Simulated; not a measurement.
Nudged elastic band run: FGeH₇Si

Input:

```yaml
crystal:
  periodic: [false, false, false]
  atoms:
    - { symbol: Ge, position_ang: [0.543754, -0.041568, -0.249422] }
    - { symbol: F, position_ang: [0.881171, -0.004192, 1.482305] }
    - { symbol: H, position_ang: [1.917334, 0.105116, -0.950093] }
    - { symbol: H, position_ang: [-0.389287, 1.15917, -0.554652] }
    - { symbol: H, position_ang: [-0.125999, -1.405545, -0.550124] }
    - { symbol: Si, position_ang: [-3.063009, 0.037799, 1.40458] }
    - { symbol: H, position_ang: [-3.133559, -0.850117, 0.192319] }
    - { symbol: H, position_ang: [-4.026802, -0.46004, 2.445263] }
    - { symbol: H, position_ang: [-3.423543, 1.441498, 1.004285] }
    - { symbol: H, position_ang: [-1.665659, 0.01788, 1.95714] }
basis:
  gaussian: { orbitals: def2-SVP }
hamiltonian:
  xc: pbe
  dispersion: d4
neb:
  order_check: false
  images: 5
  f_tol: 0.05
  max_iterations: 60
  spring: 0.1
  final_atoms:
    - { symbol: Ge, position_ang: [-0.39762694, -0.08492987, -0.491323] }
    - { symbol: F, position_ang: [-0.14508947, 0.01496335, 2.65853794] }
    - { symbol: H, position_ang: [0.66212691, 0.94994787, -0.05316413] }
    - { symbol: H, position_ang: [-0.64346613, 0.06090579, -2.01840763] }
    - { symbol: H, position_ang: [0.13672783, -1.51542405, -0.22619886] }
    - { symbol: Si, position_ang: [-2.44677316, 0.24266792, 0.70154438] }
    - { symbol: H, position_ang: [-3.65368406, -0.06093757, -0.14369539] }
    - { symbol: H, position_ang: [-2.50457966, -0.72696891, 1.86909712] }
    - { symbol: H, position_ang: [-2.56826787, 1.63247028, 1.25597879] }
    - { symbol: H, position_ang: [-0.92496643, -0.51269381, 2.62923178] }
  initial_path:
    images:
      - { positions_ang: [[0.543754, -0.041568, -0.249422], [0.881171, -0.004192, 1.482305], [1.917334, 0.105116, -0.950093], [-0.389287, 1.15917, -0.554652], [-0.125999, -1.405545, -0.550124], [-3.063009, 0.037799, 1.40458], [-3.133559, -0.850117, 0.192319], [-4.026802, -0.46004, 2.445263], [-3.423543, 1.441498, 1.004285], [-1.665659, 0.01788, 1.95714]] }
      - { positions_ang: [[0.3615646, -0.02669235, -0.16816282], [0.58955823, 0.00182226, 1.66297208], [1.763698, 0.07265817, -0.80954773], [-0.50671838, 1.19323691, -0.54484057], [-0.32688774, -1.35975029, -0.53735871], [-2.86728881, 0.02348174, 1.2125742], [-3.17667405, -0.87465245, 0.13190346], [-3.52404679, -0.45232788, 2.37103668], [-3.29289381, 1.40785458, 0.90929332], [-1.50591025, 0.0143703, 1.95373109]] }
      - { positions_ang: [[0.17937521, -0.0118167, -0.08690364], [0.29794547, 0.00783653, 1.84363916], [1.610062, 0.04020034, -0.66900246], [-0.62414976, 1.22730382, -0.53502914], [-0.52777649, -1.31395557, -0.52459343], [-2.67156863, 0.00916449, 1.02056839], [-3.21978911, -0.8991879, 0.07148792], [-3.02129158, -0.44461576, 2.29681037], [-3.16224462, 1.37421116, 0.81430164], [-1.34616149, 0.01086061, 1.95032217]] }
      - { positions_ang: [[-0.00281419, 0.00305896, -0.00564446], [0.0063327, 0.01385079, 2.02430624], [1.456426, 0.0077425, -0.52845718], [-0.74158114, 1.26137073, -0.52521771], [-0.72866523, -1.26816086, -0.51182814], [-2.47584844, -0.00515277, 0.82856259], [-3.26290416, -0.92372335, 0.01107238], [-2.51853637, -0.43690364, 2.22258405], [-3.03159542, 1.34056774, 0.71930997], [-1.18641274, 0.00735091, 1.94691326]] }
      - { positions_ang: [[-0.13441844, -0.02627065, -0.16753731], [-0.04414136, 0.01422164, 2.23571681], [1.19165963, 0.32181096, -0.37002616], [-0.70887614, 0.86121575, -1.02294768], [-0.44020088, -1.35058192, -0.41661838], [-2.46615668, 0.07745412, 0.78622319], [-3.39316413, -0.63612809, -0.04051688], [-2.51388413, -0.53359206, 2.10475507], [-2.87715291, 1.43786858, 0.89819958], [-1.09926397, -0.16599733, 2.17435277]] }
      - { positions_ang: [[-0.26602269, -0.05560026, -0.32943015], [-0.09461542, 0.0145925, 2.44712737], [0.92689327, 0.63587942, -0.21159515], [-0.67617113, 0.46106077, -1.52067766], [-0.15173653, -1.43300299, -0.32140862], [-2.45646492, 0.16006102, 0.74388378], [-3.5234241, -0.34853283, -0.09210614], [-2.5092319, -0.63028049, 1.98692609], [-2.72271039, 1.53516943, 1.07708918], [-1.0121152, -0.33934557, 2.40179227]] }
      - { positions_ang: [[-0.39762694, -0.08492987, -0.491323], [-0.14508947, 0.01496335, 2.65853794], [0.66212691, 0.94994787, -0.05316413], [-0.64346613, 0.06090579, -2.01840763], [0.13672783, -1.51542405, -0.22619886], [-2.44677316, 0.24266792, 0.70154438], [-3.65368406, -0.06093757, -0.14369539], [-2.50457966, -0.72696891, 1.86909712], [-2.56826787, 1.63247028, 1.25597879], [-0.92496643, -0.51269381, 2.62923178]] }
```

Launched with:

```bash
$ dft run input.yaml --threads 2 --pin off --max-ram 3072MiB --backend cpu --events-out ev --progress --plain --runs-dir out
```

Output, in part (warnings, iteration lines, the closing report on the highest movable image, with atoms numbered from 0):

```
NEB end point (image 0): max|allowed force component| = 2.548e-2 eV/Å (the criterion of neb.relax_end_points is 1.000e-2)
NEB end point (image 6): max|allowed force component| = 2.870e-2 eV/Å (the criterion of neb.relax_end_points is 1.000e-2)
NEB iter   1: max|band force component| = 3.896e0 eV/Å  barrier→ = 3.6544 eV  barrier← = 3.3879 eV  Δτ_max = 0.2000 Å  (175 SCF iters)
NEB iter   2: max|band force component| = 2.194e0 eV/Å  barrier→ = 2.9681 eV  barrier← = 2.7017 eV  Δτ_max = 0.2000 Å  (142 SCF iters)
NEB iter   3: max|band force component| = 9.003e-1 eV/Å  barrier→ = 2.2983 eV  barrier← = 2.0319 eV  Δτ_max = 0.1989 Å  (140 SCF iters)
NEB iter   4: max|band force component| = 9.376e-1 eV/Å  barrier→ = 2.0095 eV  barrier← = 1.7430 eV  Δτ_max = 0.1004 Å  (137 SCF iters)
NEB iter   5: max|band force component| = 8.159e-1 eV/Å  barrier→ = 1.8332 eV  barrier← = 1.5668 eV  Δτ_max = 0.0995 Å  (133 SCF iters)
NEB iter   6: max|band force component| = 5.184e-1 eV/Å  barrier→ = 1.7444 eV  barrier← = 1.4779 eV  Δτ_max = 0.1012 Å  (135 SCF iters)
NEB iter   7: max|band force component| = 5.642e-1 eV/Å  barrier→ = 1.6553 eV  barrier← = 1.3889 eV  Δτ_max = 0.0501 Å  (132 SCF iters)
NEB iter   8: max|band force component| = 4.985e-1 eV/Å  barrier→ = 1.6111 eV  barrier← = 1.3447 eV  CI = image 3  Δτ_max = 0.0997 Å  (133 SCF iters)
NEB iter   9: max|band force component| = 5.339e-1 eV/Å  barrier→ = 1.7569 eV  barrier← = 1.4905 eV  CI = image 3  Δτ_max = 0.2000 Å  (133 SCF iters)
NEB iter  10: max|band force component| = 9.242e-1 eV/Å  barrier→ = 1.9337 eV  barrier← = 1.6672 eV  CI = image 3  Δτ_max = 0.0986 Å  (138 SCF iters)
NEB iter  11: max|band force component| = 1.470e-1 eV/Å  barrier→ = 1.9050 eV  barrier← = 1.6385 eV  CI = image 3  Δτ_max = 0.0734 Å  (132 SCF iters)
NEB iter  12: max|band force component| = 1.382e-1 eV/Å  barrier→ = 1.8994 eV  barrier← = 1.6329 eV  CI = image 3  Δτ_max = 0.2000 Å  (134 SCF iters)
NEB iter  13: max|band force component| = 5.059e-1 eV/Å  barrier→ = 1.8920 eV  barrier← = 1.6255 eV  CI = image 3  Δτ_max = 0.1001 Å  (133 SCF iters)
NEB iter  14: max|band force component| = 4.383e-1 eV/Å  barrier→ = 1.8851 eV  barrier← = 1.6186 eV  CI = image 3  Δτ_max = 0.0999 Å  (131 SCF iters)
NEB iter  15: max|band force component| = 2.910e-1 eV/Å  barrier→ = 1.8794 eV  barrier← = 1.6130 eV  CI = image 3  Δτ_max = 0.0999 Å  (132 SCF iters)
NEB iter  16: max|band force component| = 2.389e-1 eV/Å  barrier→ = 1.8770 eV  barrier← = 1.6106 eV  CI = image 3  Δτ_max = 0.0364 Å  (136 SCF iters)
NEB iter  17: max|band force component| = 8.088e-2 eV/Å  barrier→ = 1.8763 eV  barrier← = 1.6099 eV  CI = image 3  Δτ_max = 0.0625 Å  (129 SCF iters)
NEB iter  18: max|band force component| = 5.301e-2 eV/Å  barrier→ = 1.8755 eV  barrier← = 1.6091 eV  CI = image 3  Δτ_max = 0.0821 Å  (137 SCF iters)
NEB iter  19: max|band force component| = 1.098e-1 eV/Å  barrier→ = 1.8743 eV  barrier← = 1.6078 eV  CI = image 3  Δτ_max = 0.0413 Å  (135 SCF iters)
NEB iter  20: max|band force component| = 9.605e-2 eV/Å  barrier→ = 1.8733 eV  barrier← = 1.6069 eV  CI = image 3  Δτ_max = 0.0411 Å  (134 SCF iters)
NEB iter  21: max|band force component| = 6.304e-2 eV/Å  barrier→ = 1.8729 eV  barrier← = 1.6065 eV  CI = image 3  Δτ_max = 0.0412 Å  (137 SCF iters)
NEB iter  22: max|band force component| = 3.200e-2 eV/Å  barrier→ = 1.8727 eV  barrier← = 1.6063 eV  CI = image 3  Δτ_max = 0.0000 Å  (263 SCF iters)
Total energy: -67197.37356158 eV, -2469.4579303722 hartree
Atom 0 at    -0.100629    -0.039385    -0.128088 Å, force    -0.003367     0.001068    -0.000405 eV/Å
Atom 1 at     0.282133    -0.258078     1.908086 Å, force     0.016533    -0.004394     0.000654 eV/Å
Atom 2 at     1.354239     0.492854    -0.192163 Å, force    -0.006057     0.000634     0.002394 eV/Å
Atom 3 at    -0.967360     0.938014    -0.988242 Å, force     0.006496    -0.004530    -0.002374 eV/Å
Atom 4 at    -0.230224    -1.502003    -0.602444 Å, force     0.001406     0.003830     0.001833 eV/Å
Atom 5 at    -2.592498     0.092683     1.130215 Å, force     0.006110    -0.003175     0.013158 eV/Å
Atom 6 at    -3.155862    -0.678752    -0.034748 Å, force    -0.001909    -0.002827    -0.006067 eV/Å
Atom 7 at    -3.255530    -0.426842     2.386323 Å, force    -0.002534    -0.000051     0.000255 eV/Å
Atom 8 at    -2.950298     1.545269     0.965685 Å, force     0.000606     0.004106     0.000191 eV/Å
Atom 9 at    -0.869570    -0.163759     1.736977 Å, force    -0.017285     0.005337    -0.009640 eV/Å
Dipole moment:     0.040383     0.002908    -0.250058 e Å
```

The forces met the threshold. Neighbouring images differ by up to 1.3 eV, so the band resolves the path poorly. Another band between the same ends (5 images) ends at a top of the same energy, where a vibrational analysis finds 1 clearly imaginary mode. The orbitals stay closed-shell, which can raise the energy where a bond breaks towards radicals; this wasn't checked here.

Final band (atoms are numbered from 1 in the order of the input):

```tsv
image	path coordinate (Å)	energy (eV)	Ge1–F2 (Å)	Si6–H10 (Å)	Ge1–Si6 (Å)
0	0.00	0.00	1.76	1.50	3.97
1	0.82	0.06	1.77	1.50	3.66
2	1.63	0.57	1.81	1.52	3.21
3	2.43	1.87	2.08	1.84	2.79
4	3.53	0.75	2.75	2.29	2.46
5	4.63	0.31	3.12	2.57	2.39
6	5.76	0.27	3.16	2.57	2.39
```

Run time: 2.7 min on 2 threads of Arm Neoverse V2 (shared host), peak memory 0.14 GiB.
